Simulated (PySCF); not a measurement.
Ligands exchanged one at a time, In N(CH3)2-H. Gas-phase values, no solvent. One relaxed conformer stands for each flexible species; it need not be the lowest. Strings in code marks are SMILES.

The HOMO–LUMO gap from two functionals at the same geometries (CAM-B3LYP-D3(BJ)/def2-SVP), both in PySCF: PBE-D3(BJ)/def2-TZVP and TPSSh-D3(BJ)/def2-TZVP. 

```tsv
species	PBE-D3(BJ)/def2-TZVP (eV)	TPSSh-D3(BJ)/def2-TZVP (eV)
0 of 3 N(CH3)2 replaced by H (`C[N](C)[In]([N](C)C)[N](C)C`)	2.82	3.93
1 of 3 N(CH3)2 replaced by H (`C[N](C)[InH][N](C)C` (C–N–In–N torsion -170°, N–In–N–C torsion 9°))	3.07	4.02
2 of 3 N(CH3)2 replaced by H (`[InH2][N](C)C`)	2.94	3.84
3 of 3 N(CH3)2 replaced by H	4.35	5.47
```

Over these rows, drawn at random from the members with no instability flagged (it was tested for open shells, ions and some series alone), PBE minus TPSSh-D3(BJ): mean -1.02 eV, from -1.12 eV to -0.89 eV.
